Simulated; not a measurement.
The structure below was handed to an optimiser as a first guess. InH2, start shape: linear.

```xyz
3

In     0.0000     0.0000     0.0000
H      0.0000     0.0000     1.7525
H      0.0000     0.0000    -1.7525
```
Charge 0, spin multiplicity 2.

Problem. What does the optimisation end at, by Hartree-Fock/def2-TZVP with def2 ECPs, unrestricted?

Solution. After 4 energy evaluations the energy has fallen by 1.91 kcal/mol and the intended bonds are there, in a shape that is linear. The end point (D∞h): first-order saddle, 1247i cm⁻¹. The lowest imaginary mode moves mainly H2, H3. The symmetry of the start probably held the run here.
Displaced along the imaginary mode, the structure relaxes by a further 20.0 kcal/mol and now the bonds are those of the previous point, in a shape that is bent, 120° (now against before: H–In 1.76 against 1.67 Å; sorted bond angles differing by up to 60°). The end point (C2v): minimum.

Final geometry:
```xyz
3

In     0.4556     0.0000     0.0000
H     -0.4261     0.0000     1.5192
H     -0.4261     0.0000    -1.5192
```

At the end point <S²> = 0.76. Spin–orbit coupling is left out, which matters for heavy atoms. At the first point: This linear structure has bending modes that are not degenerate, as happens for one component of a Π or Δ state; one real determinant describes such a state only in part. At the first point: The multiplicity was held at 2; other spin states were not compared, and one may lie lower. Bonds are judged by distance (1.2 times the sum of covalent radii, 1.32 for bridging hydrogen, 1.5 where pieces are held stiffly; atoms across a flat four-ring of two O, N, S or halogen bridges, and doubly bridged s-block atoms, are not joined).
